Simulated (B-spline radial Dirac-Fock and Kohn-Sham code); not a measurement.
## Db¹²⁺: M4-N45N45 lines in intermediate coupling

System: the Db¹²⁺ ion in the configuration [Rn] 5f7 (tabulated as the ground configuration, which this calculation does not bear out).

Input file task.json (cfg lists n, l and occupation; rrms is the nuclear radius in fm):

```json
{"items": [{
  "Z": 105,
  "q": 12,
  "cfg": [[1, 0, 2], [2, 0, 2], [2, 1, 6], [3, 0, 2], [3, 1, 6], [3, 2, 10], [4, 0, 2], [4, 1, 6], [4, 2, 10], [4, 3, 14], [5, 0, 2], [5, 1, 6], [5, 2, 10], [5, 3, 7], [6, 0, 2], [6, 1, 6]],
  "A": 268,
  "rrms": 5.9599,
  "do": ["binding", "quiet", "double"]
}]}
```

Run with: `python xray_run.py task.json out`

These are calculated numbers from a radial finite-basis atomic code; the model is multi-electron Dirac-Fock with separately optimised hole states, Breit and Lamb-shift corrections added in first order. The two-hole levels come from diagonalising the Coulomb interaction among the jj configurations; intensities are independent-particle Coulomb rates. Kinetic energies are from the vacuum level. The model has no electron correlation. Open outer shells are spectators and are not coupled to the holes.

```
kinetic energy (eV)  J  leading jj holes (weight)  leading LS term (weight)  intensity (%)
             2583.4  0                N4N4 (1.00)                ³P0 (0.54)            8.5
             2597.6  2                N4N4 (1.00)                ³F2 (0.64)           25.9
             2678.4  4                N4N5 (1.00)                ¹G4 (0.84)           28.6
             2679.3  1                N4N5 (1.00)                ³P1 (1.00)            8.9
             2681.8  2                N4N5 (1.00)                ³P2 (0.51)           13.3
             2687.5  3                N4N5 (1.00)                ³F3 (1.00)           14.3
             2755.4  0                N5N5 (1.00)                ¹S0 (0.54)            0.1
             2767.6  2                N5N5 (1.00)                ¹D2 (0.48)            0.4
             2772.7  4                N5N5 (1.00)                ³F4 (0.84)            0.2
```

The strongest line, by its leading LS label ¹G4, lies at 2678.4 eV. The mean weight of the leading component is 1.00 in jj and 0.71 in LS coupling, so jj labels describe these levels better.
